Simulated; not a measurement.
Neutral livermorium inside a hard spherical wall (all orbitals vanish at R), configuration held at [Rn] 5f14 6d10 7s2 7p4 and not refilled when levels cross. Method: scalar-relativistic Kohn-Sham, PBE, spin-unpolarised, spherical densities, point nucleus; computed with a radial shooting solver on a logarithmic mesh with Libxc functionals. Eigenvalues in eV, with the zero of energy where the potential of the charges vanishes at infinity; a dash marks a level that is unbound or too diffuse for the functional's potential to be trusted. A positive occupied level is held by the wall or, in an anion where self-interaction has pushed it up, behind a barrier. The pressure on the wall is -dE/dV.

R (bohr),E (hartree),kinetic (hartree),e(6p),e(6d),e(7s),e(7p),"e(7d, empty)","e(6f, empty)",pressure (GPa)
free,-51906.9832,73394.496,-94.202,-26.297,-22.027,-5.180,-,-,0
20,-51906.9832,73394.499,-94.202,-26.297,-22.027,-5.180,-,-,< 0.0001
12,-51906.9831,73394.498,-94.197,-26.292,-22.022,-5.176,1.227,3.282,0.000884
8,-51906.9775,73394.542,-93.921,-26.021,-21.771,-4.951,2.918,6.446,0.246
7,-51906.9645,73394.632,-93.515,-25.625,-21.409,-4.603,4.171,8.050,1.05
5,-51906.7737,73395.613,-90.617,-22.856,-18.955,-1.635,11.476,14.413,24.7
3.5,-51905.3023,73402.548,-81.261,-14.284,-10.674,11.546,36.503,29.361,507
3,-51903.0865,73412.605,-72.643,-6.293,-1.568,26.468,60.935,42.046,1810
2.5,-51896.7990,73439.473,-56.126,10.330,20.318,61.229,111.64,67.276,7840
2,-51875.9371,73520.868,-21.471,50.749,82.728,153.31,230.57,126.07,43800
1.5,-51789.1055,73826.649,78.263,179.48,302.42,440.72,565.86,297.87,364000

Cost: 11 timed runs behind this took 0.26 to 0.31 s of wall time each (median 0.28 s), on one thread (processor not recorded).
